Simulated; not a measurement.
Pa4+, 87 electrons, occupied as [Rn] 5f1. All-electron calculation, scalar-relativistic Kohn-Sham, r2SCAN, spin-polarised, spherical densities, finite nucleus; open shells are filled with parallel spins first (spin-orbit coupling, left out, can overturn this in heavy ions); meta-GGA in the generalised Kohn-Sham scheme; Fermi nuclear charge, rms radius 5.6995 fm. Program: a radial shooting solver on a logarithmic mesh with Libxc functionals.

Normalised radial functions P(r) = r R(r), r in bohr:

```
   r/bohr * 6s down (the largest magnitude, 0.978, reaches the edge; | marks zero)
0.0005527                             |*
0.0008582                             | *
 0.001333                             | *
 0.002069                             |  *
 0.003187                             |  *
 0.004949                             |   *
 0.007684                             |  *
  0.01193                             | *
  0.01853                            *|
  0.02876                        *    |
  0.04466                        *    |
  0.06879                             |*
   0.1068                             |       *
   0.1659                             *
   0.2575                  *          |
   0.3999                             |    *
   0.6209                             |             *
    0.964               *             |
    1.485  *                          |
    2.306                  *          |
     3.58                            *|
    5.559                             *
```

6s down: eigenvalue -81.881 eV, 5 radial nodes at r = 0.0157, 0.0644, 0.165, 0.365, 0.797 bohr, <r> = 1.49 bohr, 90 % of the charge inside 2.11 bohr.

Run time: the run behind this took 0.29 s of wall time on one thread (processor not recorded).
